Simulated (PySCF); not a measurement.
Molfile (atoms numbered from 1):
```
C4H6F2O2
     RDKit          3D

 14 13  0  0  0  0  0  0  0  0999 V2000
   -1.3769    1.0310   -0.9126 O   0  0  0  0  0  0  0  0  0  0  0  0
   -1.4518    0.3850    0.0973 C   0  0  0  0  0  0  0  0  0  0  0  0
   -2.6164    0.0528    0.6606 O   0  0  0  0  0  0  0  0  0  0  0  0
   -0.2850   -0.1525    0.8909 C   0  0  0  0  0  0  0  0  0  0  0  0
    1.0645    0.2692    0.3168 C   0  0  0  0  0  0  0  0  0  0  0  0
    1.3294   -0.3804   -1.0336 C   0  0  0  0  0  0  0  0  0  0  0  0
    1.3146   -1.7354   -0.9254 F   0  0  0  0  0  0  0  0  0  0  0  0
    2.5695   -0.0582   -1.4755 F   0  0  0  0  0  0  0  0  0  0  0  0
   -3.3598    0.3972    0.1402 H   0  0  0  0  0  0  0  0  0  0  0  0
   -0.3879    0.2019    1.9178 H   0  0  0  0  0  0  0  0  0  0  0  0
   -0.3690   -1.2416    0.9128 H   0  0  0  0  0  0  0  0  0  0  0  0
    1.8650   -0.0266    0.9974 H   0  0  0  0  0  0  0  0  0  0  0  0
    1.0975    1.3498    0.1747 H   0  0  0  0  0  0  0  0  0  0  0  0
    0.6058   -0.0926   -1.8083 H   0  0  0  0  0  0  0  0  0  0  0  0
  1  2  2  0
  2  3  1  0
  2  4  1  0
  4  5  1  0
  5  6  1  0
  6  7  1  0
  6  8  1  0
  3  9  1  0
  4 10  1  0
  4 11  1  0
  5 12  1  0
  5 13  1  0
  6 14  1  0
M  END
```

Geometry: GFN2-xTB; GIAO absolute shieldings from PySCF, gas phase, non-relativistic, averaged over equivalent atoms.

At mPW1PW91/pcSseg-1 (166 basis functions, 19 s wall time on 1 thread of an Arm Neoverse V2, shared host):
```tsv
atoms	σ (ppm)
O1	-100.6
O3	125.6
C2	7.7
C6	63.9
C5	152.9
C4	157.0
F7/F8	315.4
H14	25.06
H9	25.48
H10/H11	29.11
H12/H13	29.72
```

Question: What do these become at PBE0/pcSseg-1?

Answer: 
| atoms | σ at PBE0/pcSseg-1 | change |
| --- | --- | --- |
| O1 | -99.6 | +1.0 |
| O3 | 126.3 | +0.7 |
| C2 | 8.7 | +1.0 |
| C6 | 64.7 | +0.8 |
| C5 | 153.8 | +0.9 |
| C4 | 158.0 | +1.0 |
| F7/F8 | 314.8 | -0.6 |
| H14 | 25.01 | -0.05 |
| H9 | 25.44 | -0.04 |
| H10/H11 | 29.06 | -0.05 |
| H12/H13 | 29.68 | -0.04 |

The largest change is at C2 (carboxylic acid carbon). Cost: 166 basis functions, 20 s wall time on 1 thread of an Arm Neoverse V2, shared host. The order of the carbon signals is the same at both levels.

The C=O carbon of an acid or of an amide with N–H lies up to 10 ppm further downfield in solution, through hydrogen bonding that the calculation lacks.
